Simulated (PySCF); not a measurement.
Intended: dimethyl selenide (C2H6Se), singlet, at a GFN2-xTB geometry, HF/6-31G** in PySCF.

Input for PySCF:
```python
from pyscf import gto, scf

mol = gto.Mole()
mol.atom = '''
    C     1.427456   -0.352530    0.804101
    Se    0.018572    0.177668   -0.439477
    C    -1.491744   -0.262468    0.717145
    H     1.320476   -1.409446    1.036687
    H     2.381536   -0.173149    0.317011
    H     1.351604    0.247522    1.707869
    H    -1.464083   -1.323538    0.953742
    H    -2.402307   -0.025560    0.174512
    H    -1.432956    0.333430    1.624923
'''
mol.basis = '6-31g**'
mol.charge = 0
mol.spin = 0
mol.verbose = 4
mol.build()

mf = scf.RHF(mol)
mf.kernel
print('E =', mf.e_tot)
```

Output, abridged:

```
PySCF version 2.14.0

[INPUT] verbose = 4
[INPUT] num. atoms = 9
[INPUT] num. electrons = 52
[INPUT] charge = 0
[INPUT] spin (= nelec alpha-beta = 2S) = 0
[INPUT] symmetry False subgroup None
[INPUT] Mole.unit = angstrom
[INPUT] Symbol           X                Y                Z      unit          X                Y                Z       unit  Magmom
[INPUT]  1 C      1.427456000000  -0.352530000000   0.804101000000 AA    2.697500894867  -0.666185150693   1.519530666489 Bohr   0.0
[INPUT]  2 Se     0.018572000000   0.177668000000  -0.439477000000 AA    0.035095993585   0.335743861099  -0.830491168045 Bohr   0.0
[INPUT]  3 C     -1.491744000000  -0.262468000000   0.717145000000 AA   -2.818987607963  -0.495992636462   1.355207641601 Bohr   0.0
[INPUT]  4 H      1.320476000000  -1.409446000000   1.036687000000 AA    2.495337994061  -2.663466927364   1.959054506897 Bohr   0.0
[INPUT]  5 H      2.381536000000  -0.173149000000   0.317011000000 AA    4.500450795792  -0.327204188742   0.599063968474 Bohr   0.0
[INPUT]  6 H      1.351604000000   0.247522000000   1.707869000000 AA    2.554161388867   0.467748789805   3.227404666635 Bohr   0.0
[INPUT]  7 H     -1.464083000000  -1.323538000000   0.953742000000 AA   -2.766715893632  -2.501124335455   1.802311173495 Bohr   0.0
[INPUT]  8 H     -2.402307000000  -0.025560000000   0.174512000000 AA   -4.539702297126  -0.048301399744   0.329779885450 Bohr   0.0
[INPUT]  9 H     -1.432956000000   0.333430000000   1.624923000000 AA   -2.707894388552   0.630091381714   3.070659443507 Bohr   0.0

nuclear repulsion = 186.34325845434
number of shells = 42
number of NR pGTOs = 191
number of NR cGTOs = 90
basis = 6-31g**
ecp = {}
E = 0
```

Task: Why isn't this the intended calculation, and what should change?

Result: mf.kernel was named but not called. No SCF is run; the script ends without an error and prints an energy of 0. Mend: mf.kernel().
```diff
 mf = scf.RHF(mol)
-mf.kernel
-print('E =', mf.e_tot)
+mf.kernel()
+mf.analyze()
```
The mended run converges to -2478.76738 Eh.
